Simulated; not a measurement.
Species: Lr+. Configuration: [Rn] 5f14 7s2.

Method: Dirac Kohn-Sham, PBEsol, spin-unpolarised, spherical densities, point nucleus; computed with a radial shooting solver on a logarithmic mesh with Libxc functionals.

Energy parts (eV):
| part | energy |
|---|---|
| total | -1027952.41 |
| kinetic | 1366944.30 |
| electron-nucleus | -2754584.89 |
| Hartree | 375644.50 |
| exchange-correlation | -15956.32 |

Orbitals (lengths in bohr, moments of r in powers of bohr):
| orbital | occ. | eigenvalue (eV) | <1/r> | small-component weight |
|---|---|---|---|---|
| 1s1/2 | 2 | -153808.1 | 154.7 | 1.68e-01 |
| 2s1/2 | 2 | -30051.86 | 40.20 | 4.05e-02 |
| 2p1/2 | 2 | -29055.33 | 39.96 | 4.07e-02 |
| 2p3/2 | 4 | -22212.56 | 26.01 | 3.25e-02 |
| 3s1/2 | 2 | -7850.837 | 14.33 | 1.41e-02 |
| 3p1/2 | 2 | -7403.048 | 14.19 | 1.41e-02 |
| 3p3/2 | 4 | -5780.013 | 10.47 | 1.16e-02 |
| 3d3/2 | 4 | -5113.940 | 10.38 | 1.15e-02 |
| 3d5/2 | 6 | -4810.576 | 9.733 | 1.10e-02 |
| 4s1/2 | 2 | -2130.817 | 6.130 | 5.34e-03 |
| 4p1/2 | 2 | -1923.691 | 6.000 | 5.23e-03 |
| 4p3/2 | 4 | -1477.161 | 4.730 | 4.30e-03 |
| 4d3/2 | 4 | -1161.955 | 4.560 | 4.08e-03 |
| 4d5/2 | 6 | -1084.394 | 4.332 | 3.87e-03 |
| 4f5/2 | 6 | -668.9171 | 4.102 | 3.52e-03 |
| 4f7/2 | 8 | -646.9932 | 4.017 | 3.44e-03 |
| 5s1/2 | 2 | -504.5737 | 2.795 | 1.90e-03 |
| 5p1/2 | 2 | -417.9588 | 2.675 | 1.79e-03 |
| 5p3/2 | 4 | -299.0753 | 2.183 | 1.42e-03 |
| 5d3/2 | 4 | -175.3900 | 1.965 | 1.19e-03 |
| 5d5/2 | 6 | -158.0552 | 1.870 | 1.11e-03 |
| 6s1/2 | 2 | -78.6215 | 1.160 | 4.65e-04 |
| 6p1/2 | 2 | -52.3571 | 1.031 | 3.75e-04 |
| 6p3/2 | 4 | -33.7994 | 0.8157 | 2.49e-04 |
| 5f5/2 | 6 | -20.9177 | 1.367 | 6.38e-04 |
| 5f7/2 | 8 | -18.2635 | 1.322 | 6.03e-04 |
| 7s1/2 | 2 | -11.5218 | 0.3967 | 5.90e-05 |

The highest occupied level is 7s1/2 at -11.522 eV. The density falls to 0.001 e/bohr^3 at r = 4.55 bohr.

The run behind this needed 0.22 s of wall time on one thread (processor not recorded).
